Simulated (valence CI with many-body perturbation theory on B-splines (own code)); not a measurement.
## Forbidden lines of Db66+

Calculated by relativistic CI+MBPT: three valence electrons over a frozen Dirac-Fock core [Kr], a basis of 9 s, 9 p, 10 d, 8 f, 5 g, 3 h, 1 i functions for each j, with the one-electron correlation potential Σ1 (screened to all orders), the two-electron term Σ2, the three-electron term Σ3, Breit, model QED; selected single and double excitations, second order for the rest (own B-spline code, finite nucleus).

No measured spectrum was set against this ion. As an estimate, large intervals hold to a few tenths of a per cent, small ones and those within an open d or f shell to about a per cent. The list stops below the first excitations out of the core. Only levels of the ground parity were solved; by the run's estimate the other parity begins above the list, which can be wrong where configurations are misplaced.

Lines 1 to 11 of 11 in falling wavelength, among levels below 1825500 cm⁻¹, chosen from the decays that carry over 1 % of a level's rate. Wavelengths and rates use the calculated energies. Electric multipoles are in the length gauge, E1 and E2 with the static RPA response of the core. S is in atomic units (e²a₀⁴ for E2 and M2, e²a₀⁶ for E3), for M1 in squared Bohr magnetons. Weak lines are less certain than strong ones. Lines between different terms over intervals too small for the method are left out, as are lines whose strength nearly cancels. The highest levels of a list are the least certain.

Levels are named by their leading jj configuration (3d3/2^4 stands for four electrons in 3d with j = 3/2), which in mixed levels can hold well under half, so a name can repeat and another be missing. Letters in brackets count levels of one name in rising energy.

```tsv
λ vac (Å)	Upper	Lower	Type	A (s⁻¹)	S (a.u.)
1894	(4d3/2^2 4d5/2) J=9/2	(4d3/2^2 4d5/2) J=5/2 [a]	E2	1.90e-04	4.14e-05
1769	(4d3/2^2 4d5/2) J=7/2	(4d3/2^2 4d5/2) J=5/2 [a]	M1	1.65e+03	2.70e+00
114.1	(4d3/2 4d5/2^2) J=7/2	(4d3/2^2 4d5/2) J=7/2	M1	4.72e+06	2.08e+00
112.5	(4d3/2^2 4d5/2) J=5/2 [a]	(4d3/2^3) J=3/2	M1	1.47e+07	4.67e+00
109.2	(4d3/2^2 4d5/2) J=3/2	(4d3/2^3) J=3/2	M1	1.14e+07	2.20e+00
107.2	(4d3/2 4d5/2^2) J=7/2	(4d3/2^2 4d5/2) J=5/2 [a]	M1	1.95e+07	7.13e+00
105.8	(4d3/2^2 4d5/2) J=7/2	(4d3/2^3) J=3/2	E2	2.25e+04	2.12e-03
105.7	(4d3/2^2 4d5/2) J=1/2	(4d3/2^3) J=3/2	M1	4.17e+06	3.66e-01
105.7	(4d3/2^2 4d5/2) J=1/2	(4d3/2^3) J=3/2	E2	5.31e+04	1.26e-03
93.28	(4d3/2^2 4d5/2) J=5/2 [b]	(4d3/2^3) J=3/2	M1	8.49e+05	1.53e-01
93.28	(4d3/2^2 4d5/2) J=5/2 [b]	(4d3/2^3) J=3/2	E2	2.18e+04	8.25e-04
```

The run behind this took 47 s on one thread of Arm Neoverse V2. The host was shared with other jobs, which can slow a run.
